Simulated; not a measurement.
Start from `COC(OC)OC` and change one atom or group to get `COC(OC)(OC)OC`.

PBE0-D4/def2-TZVP geometries, multiplicity 1. Each molecule was computed in one conformer, which needn't be the lowest.

```csv
property,`COC(OC)OC`
HOMO–LUMO gap (ωB97M-V/def2-TZVPP) / eV,13.10
LUMO energy (B3LYP/def2-TZVPP) / eV,1.05
HOMO energy (PBE0/def2-TZVPP) / eV,-7.83
HOMO energy (PBE/def2-TZVPP) / eV,-6.19
LUMO energy (PBE/def2-TZVPP) / eV,0.59
size of the dipole moment (ωB97M-V/def2-TZVPP) / D,1.26
```

Q: Give the same properties after the change, and the shifts. (An estimate is asked.)

A: Computed: 
```csv
property,`COC(OC)(OC)OC`,shift
HOMO–LUMO gap (ωB97M-V/def2-TZVPP) / eV,13.29,0.19
LUMO energy (B3LYP/def2-TZVPP) / eV,1.14,0.09
HOMO energy (PBE0/def2-TZVPP) / eV,-7.99,-0.16
HOMO energy (PBE/def2-TZVPP) / eV,-6.33,-0.14
LUMO energy (PBE/def2-TZVPP) / eV,0.66,0.07
size of the dipole moment (ωB97M-V/def2-TZVPP) / D,0.00,-1.26
```

With PBE0 the HOMO falls by 0.16 eV and the LUMO rises by 0.08 eV, so the gap widens by about 0.24 eV. PBE moves the HOMO by -0.14 eV and ωB97M-V by -0.17 eV.

B3LYP here is the variant with VWN-RPA as its local correlation; programs differ in this.

Positive LUMOs are unbound, so they and the gaps depend on the basis.

Wall-clock times of runs on species here (17 to 21 atoms): PBE0-D4/def2-TZVPP single point (2 runs), 3.8 to 9 s each; PBE0-D4/def2-TZVP relaxation (2 runs), 21 to 29 s each. They ran on one NVIDIA H100 GPU, with 2 to 4 threads of AMD EPYC 7R13. The hosts and some GPUs were shared, so the times are rough. The program was a development build.
